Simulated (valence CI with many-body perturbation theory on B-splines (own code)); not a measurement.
Fm94+: calculated level list

Calculated by relativistic CI+MBPT: four valence electrons over a frozen Dirac-Fock core [He], a basis of 11 s, 11 p, 9 d, 7 f, 5 g, 2 h, 1 i functions for each j, with the one-electron correlation potential Σ1, the two-electron term Σ2, the three-electron term Σ3, Breit, model QED; selected CI, second order for the rest (own B-spline code, finite nucleus).

No measured spectrum was set against this ion. As an estimate, large intervals hold to a few tenths of a per cent, small ones and those within an open d or f shell to about a per cent. Among the levels kept, up to 320 cm⁻¹ of a level comes from second order outside the variational space, and about a tenth of that is noise between levels of different J, which matters for small intervals.

Levels 1 to 45 of 84, with energies above the lowest level, (2s^2 2p1/2^2) J=0. "Leading %" is the weight of the configuration and term that name the level; weights of strongly mixed levels are sums over their largest components and can fall short. In the jj column 3d3/2^4 stands for four electrons in 3d with j = 3/2. Lifetimes count E1, E2, E3, M1 and M2 decay at the calculated energies, and are blank where another channel may lead or the interval is too uncertain; long ones can be off by a factor of two.

| No. | Configuration | Term | J | E (eV) | Leading % | g | Lifetime | Leading jj |
| --- | --- | --- | --- | --- | --- | --- | --- | --- |
| 1 | 2s2.2p2 | 3P | 0 | 0 | 67 |  |  | 2s^2 2p1/2^2 (100 %) |
| 2 | 2s2.2p2 | 3P | 1 | 6079 | 100 | 1.441 | 807 fs | 2s^2 2p1/2 2p3/2 (100 %) |
| 3 | 2s2.2p2 | 1D | 2 | 6093 | 66 | 1.092 | 38.9 ps | 2s^2 2p1/2 2p3/2 (100 %) |
| 4 | 2s.2p3 | 3P° | 2 | 6587 | 50 | 1.434 | 13.2 ps | 2s 2p1/2^2 2p3/2 (100 %) |
| 5 | 2s.2p3 | 1P° | 1 | 6724 | 32 | 1.100 | 3.19 fs | 2s 2p1/2^2 2p3/2 (100 %) |
| 6 | 2s2.2p2 | 3P | 2 | 12244 | 66 | 1.263 | 247 fs | 2s^2 2p3/2^2 (99 %) |
| 7 | 2s2.2p2 | 1S | 0 | 12344 | 67 |  | 237 fs | 2s^2 2p3/2^2 (99 %) |
| 8 | 2s.2p3 | 5S° | 2 | 12636 | 51 | 1.518 | 12.8 fs | 2s 2p1/2 2p3/2^2 (100 %) |
| 9 | 2s.2p3 | 3D° | 3 | 12680 | 100 | 1.254 | 13.6 fs | 2s 2p1/2 2p3/2^2 (100 %) |
| 10 | 2s.2p3 | 3P° | 0 | 12799 | 100 |  | 4.15 fs | 2s 2p1/2 2p3/2^2 (100 %) |
| 11 | 2s.2p3 | 3S° | 1 | 12832 | 54 | 1.280 | 2.10 fs | 2s 2p1/2 2p3/2^2 (100 %) |
| 12 | 2s.2p3 | 1D° | 2 | 12834 | 74 | 1.007 | 2.13 fs | 2s 2p1/2 2p3/2^2 (100 %) |
| 13 | 2s.2p3 | 3P° | 1 | 12842 | 65 | 1.234 | 3.94 fs | 2s 2p1/2 2p3/2^2 (100 %) |
| 14 | 2p4 | 3P | 2 | 13371 | 67 | 1.268 | 2.17 fs | 2p1/2^2 2p3/2^2 (99 %) |
| 15 | 2p4 | 1S | 0 | 13473 | 66 |  | 2.08 fs | 2p1/2^2 2p3/2^2 (99 %) |
| 16 | 2s.2p3 | 3P° | 2 | 18897 | 50 | 1.415 | 4.25 fs | 2s 2p3/2^3 (100 %) |
| 17 | 2s.2p3 | 1P° | 1 | 19033 | 34 | 1.113 | 1.77 fs | 2s 2p3/2^3 (100 %) |
| 18 | 2p4 | 3P | 1 | 19498 | 100 | 1.442 | 1.41 fs | 2p1/2 2p3/2^3 (100 %) |
| 19 | 2p4 | 1D | 2 | 19512 | 67 | 1.087 | 1.43 fs | 2p1/2 2p3/2^3 (100 %) |
| 20 | 2s2.2p.3s | 3P° | 0 | 22065 | 100 |  | 849 as | 2s^2 2p1/2 3s (100 %) |
| 21 | 2s2.2p.3s | 3P° | 1 | 22068 | 67 | 1.261 | 735 as | 2s^2 2p1/2 3s (100 %) |
| 22 | 2s2.2p.3p | 3D | 1 | 22206 | 74 | 0.593 | 51.2 fs | 2s^2 2p1/2 3p1/2 (100 %) |
| 23 | 2s2.2p.3p | 3P | 0 | 22296 | 66 |  | 29.1 fs | 2s^2 2p1/2 3p1/2 (99 %) |
| 24 | 2s.2p2.3s | 5P | 1 | 22544 | 38 | 1.943 | 848 as | 2s 2p1/2^2 3s (100 %) |
| 25 | 2s.2p2.3s | 3P | 0 | 22611 | 66 |  | 890 as | 2s 2p1/2^2 3s (99 %) |
| 26 | 2s.2p2.3p | 3P° | 1 | 22701 | 33 | 1.275 | 470 as | 2s 2p1/2^2 3p1/2 (100 %) |
| 27 | 2s.2p2.3p | 3P° | 0 | 22705 | 54 |  | 41.9 fs | 2s 2p1/2^2 3p1/2 (100 %) |
| 28 | 2s2.2p.3p | 3D | 2 | 24040 | 51 | 1.119 | 17.3 fs | 2s^2 2p1/2 3p3/2 (100 %) |
| 29 | 2s2.2p.3p | 3P | 1 | 24043 | 50 | 1.489 | 20.1 fs | 2s^2 2p1/2 3p3/2 (100 %) |
| 30 | 2s2.2p.3d | 3F° | 2 | 24134 | 75 | 0.717 | 1.07 fs | 2s^2 2p1/2 3d3/2 (100 %) |
| 31 | 2s2.2p.3d | 3D° | 1 | 24163 | 50 | 0.821 | 117 as | 2s^2 2p1/2 3d3/2 (100 %) |
| 32 | 2s.2p2.3p | 3P° | 2 | 24516 | 35 | 1.438 | 1.57 fs | 2s 2p1/2^2 3p3/2 (89 %) |
| 33 | 2s.2p2.3p | 3D° | 1 | 24533 | 29 | 1.147 | 736 as | 2s 2p1/2^2 3p3/2 (100 %) |
| 34 | 2s2.2p.3d | 3F° | 3 | 24562 | 45 | 1.071 | 188 as | 2s^2 2p1/2 3d5/2 (100 %) |
| 35 | 2s2.2p.3d | 3P° | 2 | 24565 | 43 | 1.296 | 208 as | 2s^2 2p1/2 3d5/2 (89 %) |
| 36 | 2s.2p2.3d | 3D | 1 | 24618 | 49 | 0.480 | 1.12 fs | 2s 2p1/2^2 3d3/2 (100 %) |
| 37 | 2s.2p2.3d | 3D | 2 | 24622 | 30 | 1.063 | 988 as | 2s 2p1/2^2 3d3/2 (100 %) |
| 38 | 2s.2p2.3d | 3D | 3 | 25032 | 40 | 1.298 | 188 as | 2s 2p1/2^2 3d5/2 (100 %) |
| 39 | 2s.2p2.3d | 3D | 2 | 25054 | 27 | 1.042 | 187 as | 2s 2p1/2^2 3d5/2 (100 %) |
| 40 | 2p4 | 3P | 0 | 25726 | 66 |  | 1.06 fs | 2p3/2^4 (100 %) |
| 41 | 2s2.2p.3s | 3P° | 2 | 28261 | 99 | 1.438 | 1.18 fs | 2s^2 2p3/2 3s (99 %) |
| 42 | 2s2.2p.3s | 1P° | 1 | 28275 | 66 | 1.090 | 608 as | 2s^2 2p3/2 3s (99 %) |
| 43 | 2s2.2p.3p | 3D | 2 | 28436 | 48 | 1.108 | 25.2 fs | 2s^2 2p3/2 3p1/2 (98 %) |
| 44 | 2s2.2p.3p | 3P | 1 | 28437 | 50 | 1.422 | 23.4 fs | 2s^2 2p3/2 3p1/2 (98 %) |
| 45 | 2s.2p2.3s | 5P | 2 | 28600 | 83 | 1.685 | 1.40 fs | 2s 2p1/2 2p3/2 3s (99 %) |

The ionisation energy to 2s2.2p 2P°_1/2 of the next ion comes out as 38436 eV (NIST: 38400 ± 400 eV (theoretical)). All 84 levels together are meant to be complete up to 30446 eV.

The run behind this took 3.1 min (wall time) on one thread of Arm Neoverse V1. The host was shared with other jobs, which can slow a run.
